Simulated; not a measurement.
Reactions of `C=COC(C)=O`.

Program: an electronic-structure code. Geometries: PBE0-D4/def2-TZVP. ΔE: electronic, gas phase. CCSD(T)/CBS adds triple-zeta CCSD(T) − MP2 to the extrapolated MP2 energy (def2 sets, frozen cores). This one scheme is used for every species, atoms too. Open shells (•) are unrestricted, without spin–orbit coupling. Spin–orbit coupling would lower the free atoms: a little for C, O. def2 core potentials past Kr. Bonds to In are less sure, by a few kJ/mol each and by 10 to 20 or more in all where they break to atoms, as the def2 sets lack core-valence functions. One conformer a species, not always the lowest.

Question: Order these by ΔE at CCSD(T)/CBS, lowest first. (Estimate.)
A. `C=COC(C)=O` → `C=CCOC=O`
B. `C=COC(C)=O` + `[NH2][In]([OH])[SH]` → `C[O][In]([NH2])[SH]` + `C=COC=O`
C. `C=COC(C)=O` → methyl acrylate
D. `C=COC(C)=O` → `C=CCC(=O)O`
E. `C=COC(C)=O` → `C=COC=O` + `[CH2]` (triplet)
F. `C=COC(C)=O` → 4 C• + 6 H• + 2 O•

Answer: D (-31.8 kJ/mol), C (+7.5 kJ/mol), A (+31.3 kJ/mol), B (+103.2 kJ/mol), E (+477.3 kJ/mol), F (+5167.6 kJ/mol).

Largest T1 diagnostic: 0.015, for `C=COC=O`.

Wall-clock times of runs on species here (3 to 12 atoms): PBE0-D4/def2-TZVP relaxation (8 runs), 2.4 s to 4 min each; PBE0-D4/def2-TZVP vibrational analysis (8 runs), 1.9 s to 6.7 min each. They ran on 2 to 4 threads of various AMD EPYC and Arm Neoverse processors (where recorded). Some hosts were shared, and the program was a development build.
